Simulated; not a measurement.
Input (B2GP-PLYP/def2-TZVPD):

Input:
```yaml
crystal:
  periodic: [false, false, false]
  atoms:
    - {symbol: Li, position_ang: [-1.20992950, -0.69939566, -1.04594388]}
    - {symbol: C, position_ang: [0.37372186, 0.21602865, 0.32307013]}
    - {symbol: H, position_ang: [0.76040696, -0.71883287, 0.71460086]}
    - {symbol: H, position_ang: [-0.30744477, 0.79479214, 0.93775102]}
    - {symbol: H, position_ang: [0.93449518, 0.72605576, -0.45294105]}
basis:
  gaussian:
    orbitals: def2-TZVPD
hamiltonian:
  xc: {name: B2GP-PLYP}
total_charge: 1
magnetization: {spin_polarized: true, initial_magnetization: 1}
correlation: {electrons: outside_noble_gas}
```

End of the output:

```
WARN dft: RAYON_NUM_THREADS=1 ignored (pool sized by the plan → 1); use --threads N
Functional definition: B2GP-PLYP
integrals: 0.03 GiB planned
649 factors; integrals over basis functions are off by at most 1.1e-3 eV
mean field: 0.23 GiB planned
mean field evaluation 1: about -1274.8619 eV, gradient 3.2e1 eV
mean field evaluation 2: about -1274.8613 eV, gradient 3.2e1 eV
mean field evaluation 4: about -1279.6512 eV, gradient 7.8e-1 eV
mean field evaluation 8: about -1279.6577 eV, gradient 1.7e-2 eV
mean field evaluation 16: about -1279.6577 eV, gradient 2.2e-6 eV
mean field -1279.65772906 eV, -47.0265541600 hartree, gradient 2.2e-6 eV, S^2 0.755452; 0 other end points of the search recorded, 0 dependent functions left out
2 core orbitals not correlated
reference -1279.65781368 eV, -47.0265572695 hartree; 4, 3 occupied and 75, 76 virtual orbitals, 649 factors
second order -4.71540792 eV of doubles, -0.00000000 eV of singles
Total energy: -1281.35536053 eV, -47.0889409656 hartree
```
